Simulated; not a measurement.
Relaxation of ZrCp*Br3 (C₁₀H₁₅Br₃Zr) with RKS PBE-D4/def2-SVP.

```sh
$ dft run in.yaml --threads 2 --pin off --events-out ev --progress --plain --max-ram 32768MiB --backend cuda --devices 0, --max-vram 18GiB
```

```yaml
crystal:
  periodic: [false, false, false]
  atoms:
    - {symbol: Zr, position_ang: [-0.009200, -0.022840, -1.688220]}
    - {symbol: C, position_ang: [-1.520170, -2.226990, 0.544210]}
    - {symbol: C, position_ang: [-0.676420, -0.992580, 0.397660]}
    - {symbol: C, position_ang: [0.749220, -0.951010, 0.378660]}
    - {symbol: C, position_ang: [1.639380, -2.164120, 0.348950]}
    - {symbol: C, position_ang: [1.146800, 0.418370, 0.367270]}
    - {symbol: C, position_ang: [2.543840, 0.969750, 0.424660]}
    - {symbol: C, position_ang: [-0.033460, 1.221300, 0.363180]}
    - {symbol: C, position_ang: [-0.032980, 2.723710, 0.408540]}
    - {symbol: C, position_ang: [-1.161030, 0.348710, 0.372750]}
    - {symbol: C, position_ang: [-2.616740, 0.728120, 0.340810]}
    - {symbol: H, position_ang: [-1.706040, -2.428610, 1.601860]}
    - {symbol: H, position_ang: [-1.023360, -3.099620, 0.119280]}
    - {symbol: H, position_ang: [-2.486800, -2.108890, 0.052720]}
    - {symbol: H, position_ang: [2.688040, -1.880350, 0.272120]}
    - {symbol: H, position_ang: [1.396390, -2.808440, -0.505620]}
    - {symbol: H, position_ang: [1.515060, -2.754830, 1.258190]}
    - {symbol: H, position_ang: [2.672530, 1.795060, -0.281300]}
    - {symbol: H, position_ang: [2.757110, 1.352610, 1.425090]}
    - {symbol: H, position_ang: [3.284670, 0.206660, 0.189890]}
    - {symbol: H, position_ang: [0.656310, 3.142380, -0.330810]}
    - {symbol: H, position_ang: [0.286350, 3.070970, 1.393430]}
    - {symbol: H, position_ang: [-1.024530, 3.128910, 0.212320]}
    - {symbol: H, position_ang: [-2.741200, 1.805020, 0.235610]}
    - {symbol: H, position_ang: [-3.115030, 0.418170, 1.261080]}
    - {symbol: H, position_ang: [-3.130250, 0.241760, -0.497990]}
    - {symbol: Br, position_ang: [2.196180, -0.182520, -2.890210]}
    - {symbol: Br, position_ang: [-1.035980, 1.931960, -2.896090]}
    - {symbol: Br, position_ang: [-1.218680, -1.882670, -2.878050]}
basis:
  gaussian: {orbitals: def2-SVP}
hamiltonian: {xc: pbe, dispersion: d4}
scf: {lower_state_search: "off"}
output: {orbitals: {seedname: orbitals}}
relax: {f_tol: 0.03, max_steps: 70}
```

Hardware: 2 threads of AMD EPYC 7R13 on a shared host and a share (18 GiB) of an NVIDIA H100 80GB HBM3. Wall time 72 s, peak host memory 1 GiB.

Positions (Å) and forces (eV/Å) at steps 1, 2, 3, 4, 5, 6, 7, 8, 9 of 11:

```xyz
29
step=1 energy=-221964.8850 eV
Zr   -0.009   -0.023   -1.688   -0.006   -0.023   -2.620
C    -1.520   -2.227    0.544    0.348    0.517   -0.160
C    -0.676   -0.993    0.398   -0.381   -0.564    0.368
C     0.749   -0.951    0.379    0.395   -0.470    0.557
C     1.639   -2.164    0.349   -0.377    0.538   -0.132
C     1.147    0.418    0.367    0.654    0.152    0.420
C     2.544    0.970    0.425   -0.581   -0.226   -0.142
C    -0.033    1.221    0.363   -0.101    0.656    0.427
C    -0.033    2.724    0.409    0.005   -0.624   -0.144
C    -1.161    0.349    0.373   -0.585    0.206    0.543
C    -2.617    0.728    0.341    0.638   -0.151   -0.128
H    -1.706   -2.429    1.602   -0.092   -0.100    0.618
H    -1.023   -3.100    0.119    0.173   -0.448   -0.226
H    -2.487   -2.109    0.053   -0.458   -0.016   -0.249
H     2.688   -1.880    0.272    0.538    0.109   -0.086
H     1.396   -2.808   -0.506   -0.030   -0.298   -0.267
H     1.515   -2.755    1.258   -0.089   -0.348    0.498
H     2.673    1.795   -0.281    0.133    0.343   -0.277
H     2.757    1.353    1.425    0.104    0.221    0.575
H     3.285    0.207    0.190    0.396   -0.351   -0.157
H     0.656    3.142   -0.331    0.255    0.248   -0.282
H     0.286    3.071    1.393    0.190    0.185    0.566
H    -1.025    3.129    0.212   -0.483    0.239   -0.141
H    -2.741    1.805    0.236   -0.097    0.535   -0.099
H    -3.115    0.418    1.261   -0.288   -0.199    0.509
H    -3.130    0.242   -0.498   -0.270   -0.146   -0.268
Br    2.196   -0.183   -2.890    0.374   -0.004    0.089
Br   -1.036    1.932   -2.896   -0.154    0.339    0.083
Br   -1.219   -1.883   -2.878   -0.211   -0.319    0.126
29
step=2 energy=-221965.1350 eV
Zr   -0.008   -0.022   -1.874   -0.006   -0.010    0.506
C    -1.523   -2.232    0.535    0.163    0.240   -0.013
C    -0.681   -0.999    0.368   -0.178   -0.258   -0.116
C     0.751   -0.955    0.363    0.184   -0.282   -0.283
C     1.645   -2.165    0.356   -0.155    0.225   -0.012
C     1.151    0.419    0.345    0.295    0.122   -0.186
C     2.549    0.966    0.423   -0.254   -0.106   -0.010
C    -0.035    1.225    0.341    0.007    0.318   -0.198
C    -0.039    2.728    0.407   -0.006   -0.273   -0.011
C    -1.165    0.349    0.356   -0.329    0.065   -0.282
C    -2.620    0.734    0.348    0.266   -0.060   -0.011
H    -1.699   -2.423    1.610   -0.026   -0.034    0.182
H    -1.032   -3.122    0.110    0.040   -0.134   -0.055
H    -2.506   -2.125    0.048   -0.132   -0.013   -0.059
H     2.705   -1.881    0.271    0.157    0.016   -0.022
H     1.409   -2.838   -0.490   -0.005   -0.098   -0.045
H     1.518   -2.748    1.285   -0.001   -0.109    0.154
H     2.698    1.807   -0.276    0.045    0.102   -0.057
H     2.753    1.342    1.443    0.045    0.057    0.172
H     3.301    0.199    0.183    0.123   -0.090   -0.039
H     0.659    3.171   -0.324    0.074    0.078   -0.056
H     0.276    3.063    1.412    0.041    0.066    0.170
H    -1.038    3.140    0.204   -0.131    0.082   -0.037
H    -2.748    1.821    0.235   -0.043    0.151   -0.024
H    -3.109    0.423    1.288   -0.099   -0.038    0.156
H    -3.163    0.244   -0.483   -0.090   -0.043   -0.045
Br    2.365   -0.175   -2.838   -0.402    0.013    0.078
Br   -1.097    2.087   -2.848    0.172   -0.358    0.081
Br   -1.317   -2.031   -2.799    0.244    0.371    0.064
29
step=3 energy=-221965.2026 eV
Zr   -0.007   -0.021   -1.854    0.003    0.010   -0.163
C    -1.523   -2.232    0.535    0.070    0.103   -0.055
C    -0.683   -1.002    0.338   -0.053   -0.072    0.046
C     0.753   -0.959    0.324    0.048   -0.126    0.060
C     1.649   -2.167    0.360   -0.083    0.099   -0.058
C     1.154    0.419    0.311    0.084    0.081    0.064
C     2.551    0.963    0.426   -0.112   -0.043   -0.054
C    -0.035    1.229    0.306    0.046    0.109    0.063
C    -0.043    2.728    0.410    0.002   -0.119   -0.055
C    -1.170    0.350    0.318   -0.136   -0.006    0.059
C    -2.623    0.737    0.352    0.122   -0.040   -0.059
H    -1.685   -2.407    1.620    0.002    0.000    0.031
H    -1.038   -3.132    0.115    0.000   -0.039   -0.007
H    -2.514   -2.134    0.056   -0.035   -0.014   -0.005
H     2.713   -1.885    0.266    0.033   -0.006   -0.013
H     1.417   -2.874   -0.463    0.009   -0.021    0.022
H     1.522   -2.722    1.312    0.004   -0.001    0.030
H     2.716    1.821   -0.254    0.020    0.021    0.007
H     2.738    1.318    1.461    0.002   -0.004    0.029
H     3.310    0.198    0.182    0.035   -0.012   -0.011
H     0.667    3.195   -0.301    0.011    0.025    0.009
H     0.257    3.042    1.432   -0.005    0.001    0.030
H    -1.043    3.148    0.201   -0.024    0.027   -0.013
H    -2.755    1.827    0.231   -0.017    0.029   -0.012
H    -3.086    0.437    1.315   -0.002    0.004    0.030
H    -3.199    0.239   -0.455   -0.023    0.001    0.021
Br    2.319   -0.176   -2.856   -0.056    0.000    0.003
Br   -1.078    2.045   -2.865    0.023   -0.053    0.004
Br   -1.286   -1.985   -2.823    0.031    0.046   -0.003
29
step=4 energy=-221965.2091 eV
Zr   -0.006   -0.019   -1.860    0.003    0.007   -0.051
C    -1.522   -2.232    0.530    0.024    0.033   -0.020
C    -0.683   -1.003    0.339   -0.016   -0.020   -0.008
C     0.753   -0.959    0.326    0.016   -0.055    0.022
C     1.650   -2.165    0.364   -0.024    0.030   -0.019
C     1.155    0.420    0.313    0.025    0.038    0.019
C     2.551    0.960    0.427   -0.032   -0.019   -0.017
C    -0.035    1.229    0.309    0.028    0.039    0.018
C    -0.045    2.727    0.411   -0.006   -0.035   -0.017
C    -1.170    0.349    0.319   -0.057   -0.009    0.020
C    -2.621    0.739    0.356    0.036   -0.010   -0.019
H    -1.683   -2.410    1.616   -0.002   -0.006   -0.008
H    -1.039   -3.133    0.107   -0.006   -0.001    0.005
H    -2.517   -2.134    0.054    0.000   -0.005    0.009
H     2.713   -1.886    0.246   -0.012   -0.011   -0.006
H     1.405   -2.891   -0.439    0.001    0.007    0.031
H     1.541   -2.702    1.331    0.016    0.014   -0.007
H     2.716    1.832   -0.236    0.000   -0.005    0.019
H     2.743    1.296    1.469    0.008   -0.012   -0.010
H     3.311    0.200    0.166   -0.001    0.011   -0.002
H     0.680    3.198   -0.282   -0.004   -0.003    0.021
H     0.232    3.039    1.441   -0.016    0.002   -0.011
H    -1.041    3.149    0.182    0.013    0.003   -0.003
H    -2.756    1.827    0.212   -0.006   -0.014   -0.005
H    -3.075    0.461    1.331    0.006    0.020   -0.007
H    -3.209    0.223   -0.433    0.006    0.004    0.030
Br    2.308   -0.177   -2.874    0.000    0.001    0.006
Br   -1.075    2.035   -2.883    0.001   -0.001    0.007
Br   -1.279   -1.973   -2.843   -0.002   -0.003    0.002
29
step=5 energy=-221965.2149 eV
Zr   -0.004   -0.015   -1.865   -0.003   -0.006    0.058
C    -1.522   -2.233    0.519   -0.026   -0.040    0.026
C    -0.684   -1.004    0.337    0.022    0.035   -0.036
C     0.753   -0.961    0.326   -0.027    0.028   -0.020
C     1.651   -2.162    0.369    0.060   -0.084    0.017
C     1.155    0.420    0.315   -0.043   -0.008   -0.015
C     2.551    0.954    0.428    0.071    0.021    0.030
C    -0.035    1.229    0.310    0.010   -0.042   -0.015
C    -0.051    2.725    0.411   -0.008    0.083    0.031
C    -1.171    0.349    0.319    0.037   -0.017   -0.020
C    -2.619    0.741    0.360   -0.095    0.024    0.019
H    -1.679   -2.420    1.605    0.000   -0.003   -0.027
H    -1.042   -3.134    0.089   -0.006    0.026    0.008
H    -2.520   -2.134    0.049    0.025    0.006    0.011
H     2.710   -1.889    0.194   -0.079   -0.025    0.006
H     1.372   -2.923   -0.392    0.009    0.062    0.065
H     1.586   -2.661    1.363    0.024    0.044   -0.078
H     2.710    1.852   -0.204   -0.017   -0.040    0.032
H     2.759    1.251    1.481    0.002   -0.020   -0.055
H     3.310    0.204    0.129   -0.039    0.035    0.007
H     0.707    3.200   -0.246   -0.037   -0.035    0.041
H     0.177    3.037    1.456   -0.025   -0.009   -0.066
H    -1.037    3.150    0.136    0.059   -0.026    0.008
H    -2.757    1.823    0.162    0.006   -0.076    0.006
H    -3.054    0.517    1.361    0.029    0.035   -0.075
H    -3.226    0.185   -0.387    0.051    0.030    0.059
Br    2.305   -0.174   -2.881    0.042    0.000   -0.004
Br   -1.071    2.035   -2.889   -0.018    0.038   -0.005
Br   -1.273   -1.963   -2.855   -0.022   -0.033   -0.008
29
step=6 energy=-221965.2194 eV
Zr   -0.003   -0.013   -1.870   -0.004   -0.009    0.060
C    -1.522   -2.233    0.516   -0.033   -0.051    0.018
C    -0.685   -1.005    0.334    0.022    0.034   -0.045
C     0.752   -0.961    0.321   -0.035    0.037   -0.012
C     1.652   -2.160    0.368    0.096   -0.141    0.027
C     1.155    0.419    0.314   -0.049   -0.006   -0.014
C     2.552    0.949    0.432    0.101    0.034    0.028
C    -0.035    1.229    0.309    0.013   -0.046   -0.015
C    -0.056    2.724    0.416   -0.007    0.124    0.030
C    -1.172    0.348    0.315    0.048   -0.020   -0.012
C    -2.617    0.743    0.358   -0.157    0.037    0.029
H    -1.674   -2.425    1.602    0.003    0.003   -0.023
H    -1.045   -3.133    0.081   -0.003    0.021    0.005
H    -2.522   -2.132    0.052    0.020    0.006    0.006
H     2.703   -1.895    0.131   -0.123   -0.038    0.020
H     1.336   -2.950   -0.350    0.032    0.104    0.094
H     1.636   -2.621    1.384    0.020    0.061   -0.132
H     2.703    1.871   -0.166   -0.018   -0.058    0.038
H     2.773    1.206    1.494   -0.009   -0.023   -0.075
H     3.307    0.211    0.097   -0.048    0.044    0.014
H     0.733    3.201   -0.203   -0.061   -0.046    0.052
H     0.123    3.034    1.472   -0.025   -0.023   -0.096
H    -1.028    3.150    0.096    0.079   -0.034    0.019
H    -2.759    1.814    0.102    0.010   -0.117    0.020
H    -3.036    0.577    1.379    0.046    0.036   -0.124
H    -3.237    0.145   -0.347    0.078    0.063    0.085
Br    2.309   -0.172   -2.882    0.030    0.001    0.002
Br   -1.071    2.039   -2.891   -0.011    0.029    0.000
Br   -1.272   -1.961   -2.863   -0.014   -0.021    0.002
29
step=7 energy=-221965.2239 eV
Zr   -0.002   -0.012   -1.866   -0.003   -0.006    0.010
C    -1.522   -2.235    0.510   -0.015   -0.024    0.022
C    -0.685   -1.005    0.332    0.008    0.014   -0.007
C     0.752   -0.961    0.322   -0.013    0.010   -0.021
C     1.654   -2.159    0.366    0.084   -0.121    0.019
C     1.154    0.419    0.316   -0.018   -0.002   -0.002
C     2.553    0.946    0.434    0.071    0.024    0.027
C    -0.036    1.228    0.311    0.006   -0.017   -0.001
C    -0.060    2.724    0.417   -0.005    0.094    0.029
C    -1.172    0.347    0.316    0.014   -0.010   -0.020
C    -2.617    0.746    0.357   -0.133    0.033    0.019
H    -1.673   -2.432    1.595    0.001    0.001   -0.007
H    -1.046   -3.132    0.070   -0.001    0.009    0.000
H    -2.522   -2.131    0.048    0.008    0.003    0.000
H     2.694   -1.901    0.078   -0.118   -0.037    0.028
H     1.306   -2.967   -0.315    0.041    0.101    0.090
H     1.682   -2.590    1.395    0.010    0.055   -0.130
H     2.697    1.883   -0.142   -0.011   -0.049    0.031
H     2.785    1.174    1.499   -0.009   -0.016   -0.060
H     3.303    0.217    0.072   -0.037    0.035    0.013
H     0.751    3.199   -0.174   -0.057   -0.037    0.044
H     0.081    3.034    1.478   -0.016   -0.020   -0.082
H    -1.020    3.149    0.064    0.066   -0.028    0.019
H    -2.762    1.802    0.051    0.009   -0.113    0.027
H    -3.025    0.630    1.389    0.044    0.025   -0.121
H    -3.243    0.114   -0.312    0.072    0.070    0.082
Br    2.314   -0.168   -2.874    0.014    0.000    0.000
Br   -1.069    2.044   -2.882   -0.006    0.013   -0.001
Br   -1.272   -1.962   -2.857   -0.005   -0.008   -0.006
29
step=8 energy=-221965.2276 eV
Zr   -0.001   -0.012   -1.873   -0.003   -0.004   -0.004
C    -1.523   -2.235    0.515    0.009    0.013   -0.027
C    -0.685   -1.006    0.328   -0.008   -0.011   -0.030
C     0.751   -0.961    0.312   -0.010   -0.022    0.031
C     1.657   -2.157    0.360    0.068   -0.091    0.004
C     1.153    0.418    0.312    0.001    0.034    0.004
C     2.553    0.940    0.442    0.026    0.008   -0.010
C    -0.036    1.227    0.308    0.032    0.015    0.002
C    -0.065    2.722    0.425   -0.003    0.046   -0.008
C    -1.172    0.347    0.305   -0.017   -0.017    0.033
C    -2.617    0.749    0.352   -0.100    0.027    0.004
H    -1.667   -2.431    1.600    0.001    0.002    0.005
H    -1.048   -3.132    0.072    0.002   -0.010   -0.002
H    -2.524   -2.131    0.056   -0.010   -0.002   -0.002
H     2.681   -1.910    0.011   -0.113   -0.036    0.035
H     1.276   -2.989   -0.272    0.050    0.088    0.079
H     1.736   -2.547    1.403    0.000    0.045   -0.122
H     2.693    1.896   -0.103    0.000   -0.031    0.021
H     2.793    1.131    1.512   -0.009   -0.011   -0.039
H     3.300    0.224    0.049   -0.018    0.023    0.011
H     0.768    3.200   -0.129   -0.044   -0.020    0.032
H     0.031    3.025    1.493   -0.010   -0.018   -0.059
H    -1.010    3.149    0.035    0.045   -0.014    0.018
H    -2.765    1.787   -0.012    0.007   -0.108    0.033
H    -3.006    0.694    1.396    0.039    0.014   -0.113
H    -3.252    0.081   -0.269    0.059    0.073    0.071
Br    2.320   -0.167   -2.875   -0.012    0.003    0.009
Br   -1.070    2.050   -2.885    0.008   -0.010    0.008
Br   -1.272   -1.963   -2.867    0.008    0.013    0.014
29
step=9 energy=-221965.2295 eV
Zr    0.000   -0.011   -1.867    0.001    0.002    0.000
C    -1.524   -2.239    0.501    0.012    0.018    0.019
C    -0.687   -1.007    0.328   -0.005   -0.007    0.030
C     0.750   -0.962    0.320    0.013   -0.019   -0.041
C     1.659   -2.156    0.362    0.068   -0.076    0.012
C     1.153    0.418    0.318    0.018   -0.003    0.007
C     2.555    0.937    0.441    0.009    0.001    0.014
C    -0.036    1.227    0.313   -0.009    0.016    0.011
C    -0.070    2.722    0.425   -0.002    0.025    0.015
C    -1.172    0.346    0.314   -0.022    0.004   -0.042
C    -2.616    0.752    0.355   -0.085    0.031    0.012
H    -1.672   -2.441    1.584   -0.004   -0.006    0.008
H    -1.049   -3.132    0.053    0.000   -0.005   -0.003
H    -2.524   -2.130    0.040   -0.005   -0.002   -0.004
H     2.666   -1.919   -0.041   -0.111   -0.035    0.047
H     1.251   -3.005   -0.227    0.052    0.087    0.072
H     1.788   -2.514    1.411   -0.007    0.039   -0.124
H     2.689    1.902   -0.086    0.000   -0.022    0.014
H     2.805    1.106    1.512   -0.002   -0.003   -0.026
H     3.296    0.227    0.027   -0.012    0.016    0.009
H     0.779    3.198   -0.106   -0.034   -0.015    0.023
H    -0.005    3.027    1.494   -0.004   -0.008   -0.043
H    -1.003    3.147    0.008    0.033   -0.011    0.015
H    -2.767    1.771   -0.059    0.007   -0.103    0.043
H    -2.995    0.751    1.404    0.035    0.006   -0.113
H    -3.257    0.055   -0.226    0.056    0.073    0.065
Br    2.322   -0.163   -2.864   -0.007   -0.001   -0.004
Br   -1.066    2.053   -2.876    0.002   -0.007   -0.003
Br   -1.271   -1.961   -2.859    0.005    0.007   -0.011
```

In the def2 sets Zr takes a core potential; there is no spin–orbit coupling.
